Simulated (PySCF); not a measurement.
**[RuCp(CO)2(C2H2)]+: computed shieldings and shifts**

[RuCp(CO)2(C2H2)]+, [C9H7O2Ru]+, point group C1.

Geometry:
```csv
atom,x (Å),y (Å),z (Å)
Ru1,0.079,0.218,-0.406
C2,0.330,-1.187,1.331
C3,-0.991,-0.631,1.381
C4,-0.870,0.774,1.535
C5,0.526,1.106,1.551
C6,1.259,-0.122,1.457
H7,0.575,-2.245,1.235
H8,-1.922,-1.192,1.323
H9,-1.696,1.480,1.624
H10,0.950,2.099,1.695
H11,2.345,-0.219,1.474
C12,1.645,0.543,-1.422
O13,2.604,0.736,-1.995
C14,-0.750,1.658,-1.315
O15,-1.257,2.540,-1.818
C16,-0.090,-1.518,-1.788
C17,-1.221,-0.999,-1.734
H18,0.694,-2.201,-2.089
H19,-2.271,-0.848,-1.952
```

Total charge +1.

GIAO calculations in PySCF 2.14.0 with density-fitted response routines on the PBE0-D3(BJ)/def2-SVP structure: isolated species, scalar relativity only through the core potential, equivalent atoms averaged; basis pcSseg-1 (def2-TZVP on Ru).

Problem. Give the isotropic shieldings (ppm) with PBE0, wB97X-D.

Solution. 
```tsv
atoms	environment	PBE0	wB97X-D
O13/O15	oxygen bonded to C	-107.1	-110.5
C12/C14	carbon bonded to O, Ru	-32.4	-34.9
C2/C3/C4/C5/C6	carbon bonded to 2 C, Ru, H	87.2	87.8
C16/C17	carbon bonded to C, Ru, H	126.9	128.3
H7/H8/H9/H10/H11	hydrogen on a carbon bonded to 2 C, Ru	25.66	25.83
H18/H19	hydrogen on a carbon bonded to C, Ru	26.89	27.07
HOMO–LUMO gap (eV)	–	5.99	9.62
```

Problem. And the chemical shifts, against references computed in the same way?

Solution. 
```csv
atoms,"nucleus, reference",PBE0,wB97X-D
O13/O15,"$^{17}$O, H2O",441.6,443.7
C12/C14,"$^{13}$C, TMS",216.8,219.5
C2/C3/C4/C5/C6,"$^{13}$C, TMS",97.2,96.7
C16/C17,"$^{13}$C, TMS",57.5,56.2
H7/H8/H9/H10/H11,"$^{1}$H, TMS",5.61,5.55
H18/H19,"$^{1}$H, TMS",4.38,4.31
```

Problem. Which part of the shielding of O13/O15 depends on the functional?

Solution. Diamagnetic: PBE0 400, wB97X-D 401 ppm; paramagnetic: PBE0 -507, wB97X-D -511 ppm. The diamagnetic part, set mainly by inner electrons, hardly moves; the paramagnetic part goes with low-lying magnetically allowed excitations and carries the spread.

Ru is described by an effective core potential, so it has no shielding of its own here; spin–orbit effects on the atoms bonded to it, which can be large, are absent, and the values of these neighbours are rough. The averaged C atoms aren't alike in the static structure (σ from 82 to 103 ppm); the average presumes fast exchange among these sites. Unscaled 17O shifts of doubly bonded oxygen tend to come out too high, by tens of ppm or more. Experimental scales use liquid or dissolved standards, which lie at an offset from isolated H2O (liquid H2O: subtract about 36 ppm).

Wall time of the runs with 19 atoms in the input: wB97X-D/pcSseg-1 Ru:def2-TZVP NMR shielding, 2.4 min; PBE0/pcSseg-1 Ru:def2-TZVP NMR shielding, 2.7 min. They ran on one thread of Intel Xeon at 2.7 GHz. Each time covers all that its run computed. The hosts were shared, so the times are rough.
